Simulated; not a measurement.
Species: Be+. Configuration: [He] 2s1 (the NIST ground configuration).

Calculated with a radial shooting solver on a logarithmic mesh with Libxc functionals: non-relativistic Kohn-Sham, LDA (Slater exchange, Perdew-Wang correlation), spin-polarised, spherical densities, point nucleus; open shells are filled with parallel spins first.

Energy parts (Ry):
| part | energy |
|---|---|
| total | -28.22936 |
| kinetic | 28.00554 |
| electron-nucleus | -63.16914 |
| Hartree | 11.56498 |
| exchange-correlation | -4.63075 |

Orbitals (lengths in bohr, moments of r in powers of bohr; r(max) is where P^2 peaks):
orbital,occ.,eigenvalue (Ry),r(max)
1s up,1,-8.55946,0.2683
1s down,1,-8.52295,0.2686
2s up,1,-1.05095,1.877
2s down,0,-0.87797,1.907

The highest occupied level is 2s up at -14.299 eV. Summed over all electrons, <r^2> = 6.517 bohr^2, which gives a Langevin (diamagnetic) susceptibility term of -5.16 x 10^-6 cm^3/mol. The density falls to 0.001 e/bohr^3 at r = 3.45 bohr.

Timing: the calculation behind this took 0.07 s (wall time) on one thread (processor not recorded).
